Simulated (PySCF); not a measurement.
Field gradients from PBE0/pcSseg-1 densities (PySCF, non-relativistic) at GFN2-xTB geometries, isolated species, one conformer each; χzz is the principal value of largest magnitude, with Q(14N) = 0.02044 b, Q(33S) = −0.0678 b. Where η is near 1, a small change in the tensor can flip the sign of χzz. GFN2-xTB bond lengths can be off by several hundredths of an ångström, more for odd bonds, and the gradients follow them. The basis is small and wasn't made for field gradients, so the couplings can be 20 % off.

(1) These 14N couplings (χzz in MHz, η) are listed in rising order: (-7.182, 0.32); (-6.825, 0.37); (-5.446, 0.01); (-5.122, 0.20); (-4.630, 0.08); (-3.629, 0.52). Assign them to: N4 (pyridine-type nitrogen) in `[CH3:1][CH2:2][c:3]1[n:4][n:5][c:6]([CH3:7])[s:8]1`; the cyano nitrogen of `CC(=O)[Si]1(C#N)[SiH2]C[SiH2]1`; N7 (hydrazine nitrogen) in `[CH3:1][CH2:2][CH2:3][CH2:4][N:5]([CH3:6])[NH:7][CH2:8][CH3:9]`; N6 (pyridine-type nitrogen) in `[CH3:1][CH2:2][c:3]1[n:4][s:5][n:6][c:7]1[CH3:8]`; N4 (hydrazine nitrogen) in `[CH3:1][CH2:2][NH:3][N:4]([CH3:5])[C:6]([CH3:7])([CH3:8])[CH3:9]`; the nitrogen bridging silicon atoms of `C#CC1([SiH3])[SiH2]N(C)[SiH2]1`.

(2) These 33S couplings (χzz in MHz, η) are listed in rising order: (-40.01, 0.54); (-33.62, 0.46); (-24.76, 0.78); (36.17, 0.91). Assign them to: the thiophene-type sulfur of `CCc1nnc(C)s1`; the ring sulfur of `CCc1nsnc1C`; the ring sulfur of `CC(C)c1ncsn1`; the sulfur bonded to C and Si of `C#CC[Si@@H]1C[C@@H](C#N)CS1`.

## Answers

(1) -7.182 MHz, η 0.32: N4 (hydrazine nitrogen) in `[CH3:1][CH2:2][NH:3][N:4]([CH3:5])[C:6]([CH3:7])([CH3:8])[CH3:9]`; -6.825 MHz, η 0.37: N7 (hydrazine nitrogen) in `[CH3:1][CH2:2][CH2:3][CH2:4][N:5]([CH3:6])[NH:7][CH2:8][CH3:9]`; -5.446 MHz, η 0.01: the cyano nitrogen of `CC(=O)[Si]1(C#N)[SiH2]C[SiH2]1`; -5.122 MHz, η 0.20: N4 (pyridine-type nitrogen) in `[CH3:1][CH2:2][c:3]1[n:4][n:5][c:6]([CH3:7])[s:8]1`; -4.630 MHz, η 0.08: N6 (pyridine-type nitrogen) in `[CH3:1][CH2:2][c:3]1[n:4][s:5][n:6][c:7]1[CH3:8]`; -3.629 MHz, η 0.52: the nitrogen bridging silicon atoms of `C#CC1([SiH3])[SiH2]N(C)[SiH2]1`.

(2) -40.01 MHz, η 0.54: the ring sulfur of `CCc1nsnc1C`; -33.62 MHz, η 0.46: the ring sulfur of `CC(C)c1ncsn1`; -24.76 MHz, η 0.78: the thiophene-type sulfur of `CCc1nnc(C)s1`; 36.17 MHz, η 0.91: the sulfur bonded to C and Si of `C#CC[Si@@H]1C[C@@H](C#N)CS1`.

All sites together:

| nucleus | site | Vzz (au) | η | χzz (MHz) |
| --- | --- | --- | --- | --- |
| 14N | N4 (pyridine-type nitrogen) in [CH3:1][CH2:2][c:3]1[n:4][n:5][c:6]([CH3:7])[s:8]1 | -1.067 | 0.20 | -5.122 |
| 14N | the cyano nitrogen of CC(=O)[Si]1(C#N)[SiH2]C[SiH2]1 | -1.134 | 0.01 | -5.446 |
| 14N | N7 (hydrazine nitrogen) in [CH3:1][CH2:2][CH2:3][CH2:4][N:5]([CH3:6])[NH:7][CH2:8][CH3:9] | -1.421 | 0.37 | -6.825 |
| 14N | N6 (pyridine-type nitrogen) in [CH3:1][CH2:2][c:3]1[n:4][s:5][n:6][c:7]1[CH3:8] | -0.964 | 0.08 | -4.630 |
| 14N | N4 (hydrazine nitrogen) in [CH3:1][CH2:2][NH:3][N:4]([CH3:5])[C:6]([CH3:7])([CH3:8])[CH3:9] | -1.495 | 0.32 | -7.182 |
| 14N | the nitrogen bridging silicon atoms of C#CC1([SiH3])[SiH2]N(C)[SiH2]1 | -0.756 | 0.52 | -3.629 |
| 33S | the thiophene-type sulfur of CCc1nnc(C)s1 | 1.554 | 0.78 | -24.76 |
| 33S | the ring sulfur of CCc1nsnc1C | 2.511 | 0.54 | -40.01 |
| 33S | the ring sulfur of CC(C)c1ncsn1 | 2.110 | 0.46 | -33.62 |
| 33S | the sulfur bonded to C and Si of C#CC[Si@@H]1C[C@@H](C#N)CS1 | -2.271 | 0.91 | 36.17 |

Cost: 8 timed runs behind this (PBE0/pcSseg-1 NMR shielding; inputs of 16 to 27 atoms) took 20 s to 3.5 min of wall time each (median 43 s), on one thread of various AMD EPYC, Arm Neoverse and Intel Xeon processors (where recorded). Some hosts were shared with other jobs.
